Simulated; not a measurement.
A set of 12 reactions (redistribution), with CCSD(T)/CBS values in kJ/mol:

```csv
reaction,ΔE
`[SH][In]([SH])[Cl]` + `[OH][Al]([F])[F]` → `[OH][In]([SH])[Cl]` + `[F][Al]([F])[SH]`,84.2
`O[SiH2][SiH](F)S` + `[OH][Ti]([OH])([OH])[F]` → `O[SiH2][SiH](O)S` + `[OH][Ti]([OH])([F])[F]`,-6.8
`[SiH3][GeH2][B](Cl)Cl` + `B[Se]C` → `C[Se]B(Cl)Cl` + `[BH2][GeH2][SiH3]`,33.3
`CC(Cl)BS` + `FC[NH][AlH2]` → `BC(C)Cl` + `FC[NH][AlH][SH]`,-31.7
`CN[SiH2]O` + `[SiH3]O[SiH2][SiH3]` → `O[SiH2][SiH2]O[SiH3]` + `CN[SiH3]`,34.4
`CN[AsH]C` + `FB(F)C[SiH3]` → `C[AsH]C[SiH3]` + `CNB(F)F`,-101.7
`NB(N)Cl` + `CO[SiH](N)Cl` → `COB(N)N` + `N[SiH](Cl)Cl`,-6.0
`C[B]([GeH3])[AlH][F]` + `P[SeH]` → `C[B]([GeH3])[SeH]` + `[F][AlH][PH2]`,-159.0
`B[CH](Cl)[GaH2]` + `CO[SiH](S)Cl` → `S[SiH](Cl)[O][GaH2]` + `BC(C)Cl`,-129.4
`C#C[O][SbH2]` + `C[SiH]([SiH3])[SiH3]` → `C[SiH]([SiH3])[SbH2]` + `C#CO[SiH3]`,-111.6
`C=NBCCl` + `[OH][GeH2][F]` → `BN=C` + `[OH][GeH]([F])[CH2]Cl`,15.2
`[OH][Al]([Cl])[O][SiH3]` + `[OH][Zn-]1[O]C(C(F)(F)F)=CC(C(F)(F)F)=[O+]1` → `[OH][Al-]1([Cl])[O]C(C(F)(F)F)=CC(C(F)(F)F)=[O+]1` + `[OH][Zn][O][SiH3]`,-22.5
```

Calculated with an electronic-structure code (gas phase, PBE0-D4/def2-TZVP geometries, no zero-point term in ΔE). CBS: MP2 limit from def2 TZ/QZ plus the TZ coupled-cluster correction, frozen cores. Functionals use def2-TZVPP. B3LYP here is the variant with VWN-RPA as its local correlation; programs differ in this. def2 core potentials past Kr. For As, Ga, Ge, In, Sb, Se, Ti outer-core shells are correlated without core-valence functions, which leaves a few kJ/mol of doubt a bond. Scalar relativity is left out up to krypton. One conformer a species, not always the lowest. Close contacts that the SMILES don't draw, and that count in the energies: Cl···B 2.13 Å in `BC(C)Cl`; Ga···Cl 2.52 Å in `B[CH](Cl)[GaH2]`.

**Question.** Give the mean, mean absolute and largest difference (level minus CCSD(T)/CBS, kJ/mol) for: PBE-D4, r2SCAN-D4, PBE0-D4, B2PLYP, PBE, B3LYP, HF/def2-TZVPP, SCS-MP2/def2-TZVPP, CCSD/def2-TZVPP, CCSD(T)/def2-TZVPP, HF/def2-QZVPP, MP2/def2-QZVPP, SCS-MP2/def2-QZVPP, HF/CBS(def2). (Best estimate.)

**Answer.** The program gave:
```
             level  mean  mean absolute  largest
            PBE-D4   1.4            6.3     22.7
         r2SCAN-D4  -0.5            3.3     11.6
           PBE0-D4   0.2            3.4     10.5
            B2PLYP   0.3            2.4     -5.0
               PBE   1.9            6.5     23.4
             B3LYP   2.2            3.4     12.7
     HF/def2-TZVPP   1.0            7.0     17.4
SCS-MP2/def2-TZVPP  -1.3            3.1     -9.5
   CCSD/def2-TZVPP   0.0            1.8      5.2
CCSD(T)/def2-TZVPP  -0.1            2.0     -4.5
     HF/def2-QZVPP   1.2            7.1     18.8
    MP2/def2-QZVPP  -2.8            4.1     -9.8
SCS-MP2/def2-QZVPP  -1.3            2.5     -8.8
      HF/CBS(def2)   1.3            7.2     19.0
```

The largest T1 diagnostic in the set is 0.023, for `[OH][Ti]([OH])([OH])[F]` (customary mark 0.02).

CCSD(T)/CBS is a level of theory with its own doubt, and the functionals carry their triple-zeta basis error, so these figures describe this set and don't rank the functionals.

Wall times of runs on species here (5 to 18 atoms): PBE-D4/def2-TZVPP single point (47 runs), 0.9 to 12 s each on 2 to 11 threads, plus one NVIDIA H100 GPU for 3 of the runs; PBE0-D4/def2-TZVPP single point (47 runs), 1.1 to 13 s each on 2 to 11 threads, plus one NVIDIA H100 GPU for 3 of the runs; CCSD(T)/def2-QZVPP single point (4 runs), 3.1 to 18 s each on one NVIDIA H100 GPU, with 2 threads; MP2/def2-QZVPP single point (41 runs), 3.6 to 63 s each on 2 to 10 threads, plus one NVIDIA H100 GPU for 3 of the runs; CCSD(T)/def2-TZVPP single point (45 runs), 2.6 s to 10 min each on 2 to 10 threads, plus one NVIDIA H100 GPU for 10 of the runs; PBE0-D4/def2-TZVP vibrational analysis (34 runs), 26 s to 5.2 min each on 2 to 4 threads, plus one NVIDIA H100 GPU for 2 of the runs. They ran on various AMD EPYC, Arm Neoverse and Intel Xeon processors (where recorded). Some hosts and some GPUs were shared, and the program was a development build.
